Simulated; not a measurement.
`O=COCI` + `N=C[SiH3]` → `N=C([SiH3])CI` + `O=CO`  (formal exchange of groups at a C–O bond)

Computed with an electronic-structure code on PBE0-D4/def2-TZVP structures; ΔE is electronic, products minus reactants. CBS: MP2 limit from def2 TZ/QZ plus the TZ coupled-cluster correction, frozen cores. This one scheme is used for every species. Functionals use def2-TZVPP. def2 core potentials past Kr. For I outer-core shells are correlated without core-valence functions, which leaves a few kJ/mol of doubt a bond. Each species was taken in one conformer, which may not be the lowest.

```json
{"level": "PBE-D4", "ΔE (kJ/mol)": "-70.5"}
{"level": "PBE", "ΔE (kJ/mol)": "-66.1"}
{"level": "HF/def2-TZVPP", "ΔE (kJ/mol)": "-57.0"}
{"level": "MP2/def2-TZVPP", "ΔE (kJ/mol)": "-78.8"}
{"level": "MP2/def2-QZVPP", "ΔE (kJ/mol)": "-80.0"}
{"level": "SCS-MP2/def2-QZVPP", "ΔE (kJ/mol)": "-72.6"}
{"level": "HF/CBS(def2)", "ΔE (kJ/mol)": "-56.4"}
{"level": "CCSD/CBS(def2)", "ΔE (kJ/mol)": "-70.4"}
```

Problem. What does CCSD(T)/CBS give? (An estimate is asked.)

Solution. Computed: -71.9 kJ/mol. The listed levels differ from it by 1.4, 5.8, 14.9, -6.9, -8.1, -0.7, 15.5, 1.5 kJ/mol.

Largest T1 diagnostic among the species: 0.016.

In def2-TZVPP, CCSD(T) changes the Hartree–Fock value by −12.6 kJ/mol (the triples alone add −1.5 kJ/mol) and MP2 changes it by −21.8 kJ/mol. The D4 term adds −7.1 kJ/mol with B3LYP and −4.0 kJ/mol with PBE0; it sums over pairs of atoms, weighted by their polarisabilities, and B3LYP, whose exchange is more repulsive, gets the larger term.

B3LYP here is the variant with VWN-RPA as its local correlation; programs differ in this.

CCSD(T)/CBS has its own doubt, a few kJ/mol and more with outer-core shells, so smaller differences from it don't rank the levels.

Wall-clock times of runs on species here (5 to 11 atoms): PBE0-D4/def2-TZVPP single point (4 runs), 1.6 to 4.6 s each on 2 to 4 threads; MP2/def2-QZVPP single point (3 runs), 11 to 30 s each on 2 to 4 threads; PBE0-D4/def2-TZVP vibrational analysis (3 runs), 51 to 82 s each on 2 to 4 threads; CCSD(T)/def2-QZVPP single point, 8 min on 2 threads. They ran on various AMD EPYC and Arm Neoverse processors (where recorded). Some hosts were shared, so the times are rough. The program was a development build.
